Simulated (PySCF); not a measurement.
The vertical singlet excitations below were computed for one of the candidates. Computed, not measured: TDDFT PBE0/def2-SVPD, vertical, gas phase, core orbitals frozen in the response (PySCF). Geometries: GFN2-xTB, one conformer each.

| state | E (eV) | f | main configurations (H = HOMO, L = LUMO) |
| --- | --- | --- | --- |
| S1 | 6.71 | 0.0042 | H-1→L (95%) |
| S2 | 7.04 | 0.334 | H→L (67%), H→L+1 (27%) |
| S3 | 7.21 | 0.146 | H→L+1 (69%), H→L (24%) |
| S4 | 7.39 | 0.0050 | H-2→L (89%) |
| S5 | 7.56 | 0.011 | H→L+2 (85%) |
| S6 | 7.68 | 0.013 | H-3→L (55%), H-3→L+4 (14%) |

Orbital energies (eV): HOMO-3 -9.44, HOMO-2 -9.36, HOMO-1 -8.73, HOMO -7.84, LUMO -0.32, LUMO+1 0.50, LUMO+2 0.93.

Question: Which candidate is it? All have the formula C6H7N.
A. `C=C/C=C/CC#N`
B. `[H]/N=C\C=C=C=CC`
C. `N#CCC=C1CC1`
D. `c1(cnccc1)C`

Answer: C. Its S1, at 6.71 eV, is the highest among the candidates; the nearest of the others has S1 at 5.78 eV. S1 is HOMO-1→LUMO (95%). Löwdin shares by element: HOMO carbon 81% or more (atoms not listed hold the other 19%); LUMO carbon 64% or more (atoms not listed hold the other 36%). At the same level the other candidates give, for their lowest levels:
- `Cc1cccnc1`: 4.82 eV (f 0.004); 5.19 eV (f 0.000); 5.52 eV (f 0.048); 6.31 eV (f 0.060); 7.01 eV (f 0.001); T1 4.12 eV; HOMO -7.26, LUMO -0.75 eV
- `[H]/N=C\C=C=C=CC`: 3.69 eV (f 0.001); 4.34 eV (f 0.000); 4.65 eV (f 0.806); 5.56 eV (f 0.000); 6.29 eV (f 0.013); T1 2.28 eV; HOMO -6.89, LUMO -2.24 eV
- `C=C/C=C/CC#N`: 5.78 eV (f 0.835); 6.64 eV (f 0.013); 6.81 eV (f 0.007); 7.01 eV (f 0.005); 7.08 eV (f 0.003); T1 3.17 eV; HOMO -7.16, LUMO -1.25 eV

Shape of the structure used: `[N:1]#[C:2][CH2:3][CH:4]=[C:5]1[CH2:6][CH2:7]1`: C2–C3–C4–C5 119°.
Triplets come from the Tamm–Dancoff approximation.

Run times: 4 timed runs behind this (TDDFT PBE0/def2-SVPD; inputs of 14 atoms) needed 18 to 46 s of wall time each, on one thread of various Arm Neoverse and Intel Xeon processors (where recorded). Some hosts were shared with other jobs, which can slow a run.
